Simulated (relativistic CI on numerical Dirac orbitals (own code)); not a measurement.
**Sensitivity of the levels of Og94+ to α and to the nuclear radius**

Method of calculation: Dirac-Coulomb-Breit CI, separate exchange-only KLI orbitals for each configuration, derivatives by finite differences, unscaled Slater integrals, QED left out (own radial code, finite nucleus).

Configuration list (outside the closed core [Ne]): 3s2.3p6.3d6, 3s2.3p5.3d7, 3s2.3p4.3d8, 3s.3p6.3d7, 3p6.3d8, 3s2.3p6.3d5.4s, 3s.3p5.3d8, 3s2.3p6.3d5.4p. Levels of other configurations are missing.

With x = (α/α₀)² − 1 an excitation energy changes as ω = ω₀ + qx; K = 2q/ω₀ is the relative enhancement. Terms are leading LS components, so labels can repeat. The field-shift factor is F = δν/δ⟨r²⟩ for the transition from the lowest level.

Lowest level 3s2.3p6.3d6 3F_4.

```csv
Level,ω₀ (cm⁻¹),q (cm⁻¹),F (GHz/fm²)
3s2.3p6.3d6 3P_2,142562,35620,4.55
3s2.3p6.3d6 3P_0,472510,89320,57.4
3s2.3p6.3d6 5D_4,4939224,5.297e+06,2250
3s2.3p6.3d6 5D_3,4956565,5.326e+06,2250
3s2.3p6.3d6 3H_6,5004247,5.216e+06,2250
3s2.3p6.3d6 3G_5,5027142,5.252e+06,2250
3s2.3p6.3d6 5D_1,5043562,5.349e+06,2260
3s2.3p6.3d6 3F_2,5172394,5.314e+06,2250
3s2.3p6.3d6 3D_3,5186953,5.296e+06,2260
3s2.3p6.3d6 3P_0,5312911,5.313e+06,2260
3s2.3p6.3d6 1G_4,5400432,5.301e+06,2290
3s2.3p6.3d6 3F_3,5437488,5.327e+06,2290
3s2.3p6.3d6 3P_1,5455398,5.372e+06,2290
```

At this charge energies of transitions that change n are usually good to better than 1 %, and those within a shell (Δn = 0) to a few per cent.

(1) Which transition from the lowest level has the largest |K|?

Answers

(1) 3s2.3p6.3d6 5D_3 at 4956565 cm⁻¹, K = 2.15.
